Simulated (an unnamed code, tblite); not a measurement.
Forces on C₁₀H₁₁BOs (relaxed from a model of OsCp(C5H4BH2), whose bonding it doesn't keep) at its r2SCAN-D4/def2-SVP geometry. Total charge 0; singlet.

In the def2 sets Os takes a core potential; there is no spin–orbit coupling. The xTB rows come from tblite. Single mean-field runs in def2-TZVP are fitted with def2-universal-jkfit.

GFN2-xTB (tblite), largest force 0.89 eV/Å:

```xyz
23
positions Å, forces eV/Å
Os    0.109    0.172    0.004    0.079    0.559   -0.113
C    -0.482    2.161   -0.789   -0.018   -0.246    0.057
C    -1.421    1.769    0.222    0.035   -0.234   -0.201
C    -2.051    0.557   -0.209    0.222    0.092   -0.180
C    -1.504    0.206   -1.500    0.049    0.183    0.217
C    -0.540    1.203   -1.856   -0.146   -0.104    0.246
H     0.169    3.035   -0.751   -0.347   -0.111   -0.116
H    -1.617    2.297    1.155   -0.080   -0.049   -0.381
H    -2.821    0.006    0.329    0.089    0.286   -0.281
H    -1.789   -0.655   -2.103   -0.076    0.390    0.104
H     0.049    1.229   -2.773   -0.325    0.107    0.195
C     0.778   -1.732    0.782   -0.081    0.330   -0.121
B    -0.555   -2.348    0.350   -0.308   -0.829    0.076
C     0.821   -0.747    1.855    0.188    0.153   -0.254
C     1.748    0.283    1.504   -0.156   -0.288   -0.123
C     2.313   -0.043    0.222   -0.245   -0.237    0.081
C     1.734   -1.274   -0.218   -0.021    0.273    0.219
H    -0.647   -2.884   -0.733    0.025    0.375    0.755
H    -1.475   -2.404    1.138    0.615    0.033   -0.578
H     0.211   -0.780    2.759    0.359   -0.089   -0.157
H     1.984    1.169    2.093    0.084   -0.363   -0.079
H     3.046    0.556   -0.318   -0.062   -0.278    0.252
H     1.938   -1.777   -1.164    0.122    0.048    0.379
```

PBE-D4/def2-TZVP (unnamed code), largest force 0.19 eV/Å:

```
Os -0.043 -0.014 -0.018
C 0.116 0.127 0.012
C -0.003 0.061 0.168
C -0.136 -0.086 0.099
C -0.048 -0.142 -0.113
C 0.120 -0.022 -0.129
H -0.077 -0.102 -0.006
H 0.023 -0.063 -0.112
H 0.108 0.060 -0.065
H 0.044 0.100 0.088
H -0.072 -0.004 0.110
C -0.125 -0.126 -0.023
B -0.051 0.077 -0.043
C -0.081 0.013 0.166
C 0.012 0.152 0.084
C 0.094 0.105 -0.101
C 0.064 -0.069 -0.159
H 0.009 0.053 0.139
H 0.113 -0.009 -0.097
H 0.072 -0.001 -0.111
H -0.026 -0.102 -0.068
H -0.084 -0.068 0.064
H -0.029 0.058 0.116
```

r2SCAN-D4/def2-TZVP (unnamed code), largest force 0.38 eV/Å:

```
Os -0.012 -0.010 -0.004
C 0.079 0.062 0.015
C 0.017 0.011 0.088
C -0.072 -0.045 0.074
C -0.011 -0.084 -0.073
C 0.070 -0.028 -0.047
H -0.215 -0.299 -0.010
H 0.075 -0.186 -0.313
H 0.282 0.180 -0.181
H 0.111 0.288 0.222
H -0.193 -0.016 0.318
C -0.138 0.044 -0.072
B -0.041 0.023 -0.025
C -0.054 0.076 0.097
C -0.016 0.081 0.042
C 0.032 0.054 -0.067
C 0.045 0.021 -0.125
H 0.026 0.122 0.270
H 0.229 0.003 -0.190
H 0.199 0.014 -0.313
H -0.083 -0.292 -0.202
H -0.251 -0.194 0.180
H -0.079 0.176 0.317
```

Wall-clock times with 23 atoms in the input: PBE-D4/def2-TZVP single point in the unnamed code, 6 s on one NVIDIA H100 GPU, with 2 threads; r2SCAN-D4/def2-TZVP single point in the unnamed code, 6 s on one NVIDIA H100 GPU, with 2 threads. They ran on 2 threads of AMD EPYC 7R13, plus one NVIDIA H100 GPU. The hosts and some GPUs were shared, and the unnamed code was a development build.
